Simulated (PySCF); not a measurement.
# Computed structure and properties of [Yb(CN)3]−

System: [Yb(CN)3]− (singlet in the valence; each metal's 4f electrons, 14 of them, lie in its core potential, out of spins and levels); start: template (D3h). Method: PySCF 2.14.0, RKS PBE0, Yb lcecp-0-SVP with ECP60, C def2-SVP, N def2-SVP; non-relativistic Hamiltonian with scalar-relativistic core potentials where named; density fitting; no spin-orbit coupling.

Input of the relaxation:

```python
mol = gto.M(atom='''
Yb    -0.00000    -0.00000     0.00000
C      2.54359     0.00001    -0.00000
N      3.71362     0.00002    -0.00000
C     -1.27180     2.20281     0.00000
N     -1.85682     3.21608     0.00000
C     -1.27178    -2.20282    -0.00000
N     -1.85679    -3.21609    -0.00000''',
    basis={'Yb': 'lcecp-0-SVP', 'C': 'def2-SVP', 'N': 'def2-SVP'},
    ecp={'Yb': 'lcecp-0-SVP'},
    charge=-1, spin=0)
mf = dft.RKS(mol, xc='PBE0')
mf.grids.atom_grid = (50, 194)  # f atoms: unpruned, at least (60, 302)
mf = mf.density_fit()  # fitting sets: Yb AutoAux, C def2-universal-JKFIT, N def2-universal-JKFIT
mf.conv_tol = 1e-08; mf.max_cycle = 55
mf.kernel(dm0)  # dm0: converged density of the start geometry
# quasi-Newton relaxation in Cartesian coordinates to a largest gradient under 0.00045 Eh/bohr, steps kept in the point group
```

Run from Python with OMP_NUM_THREADS=2; the lines above give its settings. Where DIIS fails, smearing, a level shift and second-order steps follow.
It took 15 s on 2 threads of Arm Neoverse V1 (shared host), from the converged density of the start.

Course of the relaxation:

```tsv
step	energy above end (eV)	largest force component within the symmetry (eV/Å)
0	0.0003	0.143
1	0.0003	0.163
2	0.0000	0.001
```

Relaxed geometry (D3h):

```xyz
7

Yb    0.0000    0.0000    0.0000
C     2.5436    0.0000    0.0000
N     3.7124    0.0000    0.0000
C    -1.2718    2.2028    0.0000
N    -1.8562    3.2150    0.0000
C    -1.2718   -2.2028    0.0000
N    -1.8562   -3.2151    0.0000
```

```
    contact      Å
Yb1–C2 (CN)  2.544
Yb1–C4 (CN)  2.544
Yb1–C6 (CN)  2.544
```

On the finer grid (75, 302):

```json
{
 "HOMO": "not given (4f levels lie in the core)",
 "LUMO": "not given (4f levels lie in the core)",
 "Dipole about the centre of mass": "0.00 D",
 "Set of Mulliken populations of Yb1 outside the core potential": "s 2.31, p 6.34, d 0.59, f 0.01",
 "D3(BJ) dispersion energy (not in the energies)": "-0.142 eV"
}
```

```json
{"atom": "Yb1", "Mulliken (e)": "0.75", "Löwdin (e)": "0.37", "spin (e)": "0.00"}
{"atom": "C2", "Mulliken (e)": "-0.32", "Löwdin (e)": "-0.30", "spin (e)": "0.00"}
{"atom": "N3", "Mulliken (e)": "-0.27", "Löwdin (e)": "-0.16", "spin (e)": "0.00"}
{"atom": "C4", "Mulliken (e)": "-0.32", "Löwdin (e)": "-0.30", "spin (e)": "0.00"}
{"atom": "N5", "Mulliken (e)": "-0.27", "Löwdin (e)": "-0.16", "spin (e)": "0.00"}
{"atom": "C6", "Mulliken (e)": "-0.32", "Löwdin (e)": "-0.30", "spin (e)": "0.00"}
{"atom": "N7", "Mulliken (e)": "-0.27", "Löwdin (e)": "-0.16", "spin (e)": "0.00"}
```

The 4f levels lie in the core potential and are missing.

On the grid (50, 194), as all that follows. Harmonic modes: a minimum within the noise of the softest modes; lowest 42 cm⁻¹ (negative: unstable), highest 2264 cm⁻¹, zero-point energy 0.534 eV.

Taking off one CN (charge -1, singlet; the rest: singlet) in vacuum, both parts rigid, costs 3.77 eV; the small basis without counterpoise inflates it.

Rigid scan of CN along the line from its metal:

| distance to C2 (Å) | energy (eV) |
| --- | --- |
| 2.24 | 0.386 |
| 2.34 | 0.151 |
| 2.44 | 0.033 |
| 2.54 | 0.000 |
| 2.64 | 0.027 |
| 2.74 | 0.094 |
| 2.94 | 0.304 |
| 3.24 | 0.692 |
| 3.64 | 1.200 |
| 4.14 | 1.733 |

One start shape was tried, so this needn't be the lowest isomer.

An lcecp potential fixes the number of 4f electrons, so in runs with it no electron can move into or out of that shell.
